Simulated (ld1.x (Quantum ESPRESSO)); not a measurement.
## Cutoff test, iron (Fe), TM

ld1.x (Quantum ESPRESSO) 7.5 input, shortened:

```
&input
   title='Fe', zed=26., rel=2, dft='PBE', iswitch=3,
   config='[Ar] 3d6 4s2 4p0', rel_dist='average'
 /
 &inputp
   pseudotype=2, tm=.true., lloc=2,
   nlcc=.true., new_core_ps=.true.
 /
3
4S  1  0   2.00   0.00  2.00  2.00  0.0
4P  2  1   0.00   0.00  3.42  3.42  0.0
3D  3  2   6.00   0.00  0.95  0.95  0.0
 &test
   configts(1)='3d6 4s2 4p0'
 /
```

Open shells are filled in proportion to 2j + 1 (rel_dist='average').

The pseudo-atom Hamiltonian at the reference potential is diagonalised in spherical Bessel functions j_l(qr) that vanish at 20 bohr, with q² up to the cutoff. All-electron valence levels (Ry): 4s -0.3889, 4p1/2 -0.0996, 4p3/2 -0.0964, 3d3/2 -0.5583, 3d5/2 -0.5472.

**Question.** How do the lowest levels (Ry) of each channel move with the cutoff, and are there ghosts?

**Answer.**

```
cutoff (Ry)      s #1     s #2    s #3   p1/2 #1  p1/2 #2   p3/2 #1  p3/2 #2  p3/2 #3  d3/2 #1  d3/2 #2  d5/2 #1  d5/2 #2    f #1  Σ f·Δε (mRy)
          8   -3.6657  -0.3846  0.0035   -0.0995   0.0470   -0.0963   0.0476   0.1618   0.0568   0.1343   0.0568   0.1343  0.1111        3658.8
         15  -11.8955  -0.3866  0.0034   -0.0995   0.0470   -0.0964   0.0476   0.1615   0.0561   0.1311   0.0561   0.1311  0.1111        3650.6
         21  -18.4341  -0.3885  0.0033   -0.7230  -0.0995   -0.8558  -0.0964   0.0477   0.0554   0.1278   0.0554   0.1278  0.1111        3642.2
         35  -25.7296  -0.3888  0.0033   -5.0541  -0.0995   -5.2053  -0.0964   0.0476   0.0532   0.1185   0.0532   0.1185  0.1111        3628.5
         50  -29.9442  -0.3889  0.0032   -8.2782  -0.0995   -8.4303  -0.0964   0.0476   0.0429   0.0925   0.0429   0.0925  0.1111        3566.6
         60  -31.2650  -0.3889  0.0032   -9.8095  -0.0995   -9.9607  -0.0964   0.0476   0.0136   0.0738   0.0136   0.0738  0.1111        3390.8
         90  -33.0399  -0.3889  0.0032  -12.5349  -0.0995  -12.6820  -0.0964   0.0476  -0.2295   0.0618  -0.2295   0.0618  0.1111        1932.5
        120  -33.4105  -0.3889  0.0032  -13.4942  -0.0995  -13.6378  -0.0964   0.0476  -0.4256   0.0605  -0.4256   0.0605  0.1111         755.6
        180  -33.4809  -0.3889  0.0031  -13.7709  -0.0995  -13.9125  -0.0964   0.0476  -0.5455   0.0600  -0.5455   0.0600  0.1111          36.4
        230  -33.4825  -0.3889  0.0031  -13.7786  -0.0995  -13.9199  -0.0964   0.0476  -0.5513   0.0600  -0.5513   0.0600  0.1111           1.3
        350  -33.4864  -0.3889  0.0031  -13.7804  -0.0995  -13.9218  -0.0964   0.0476  -0.5515   0.0600  -0.5515   0.0600  0.1111           0.1
        400  -33.4866  -0.3889  0.0031  -13.7807  -0.0995  -13.9221  -0.0964   0.0476  -0.5515   0.0600  -0.5515   0.0600  0.1111           0.0
```

Result: ghost states, extra bound levels that the all-electron valence spectrum of the same l lacks: s at -455.6 eV, p3/2 at -189.4 eV, p1/2 at -187.5 eV (a true bound ghost makes a file unfit for plane-wave use); 10 mRy is reached at 200 Ry and 1 mRy at 260 Ry.

Its largest configuration-test error is -1200 meV.

Time and hardware: the calculation behind this took 2.5 s of wall time on one thread (processor not recorded).
